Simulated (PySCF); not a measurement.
# Radial density of Po(76+) (polonium, charge +76)

UHF, [He] 2s2 2p4, high-spin 3P determinant. Calculation: PySCF 2.14, in an uncontracted even-tempered set (17 s from 57 bohr⁻², ratio 2.2; 10 p from 74 bohr⁻², ratio 2.2; 5 d from 290 bohr⁻², ratio 2.4; 5 f from 430 bohr⁻², ratio 2.4; 4 g from 650 bohr⁻², ratio 2.4); the non-relativistic Hamiltonian (point nucleus).

```csv
r (bohr),4πr²ρ (e/bohr),4πr²(ρα − ρβ)
0.000309,0.4757,0.0000
0.000520,1.299,0.0000
0.000875,3.462,0.0001
0.00147,8.862,0.0012
0.00248,21.18,0.0092
0.00416,45.12,0.0645
0.00700,79.32,0.4074
0.0118,102.0,2.1956
0.0198,86.03,9.0558
0.0333,73.22,23.9894
0.0561,90.93,30.3746
0.0943,40.20,11.1647
0.159,2.100,0.5143
0.267,0.003984,0.0008
```

A non-relativistic calculation at this Z misses sizeable relativistic shifts. Spin-orbit coupling is strong in this species (close to jj coupling), so the high-spin LS determinant is a model state, not a physical level.
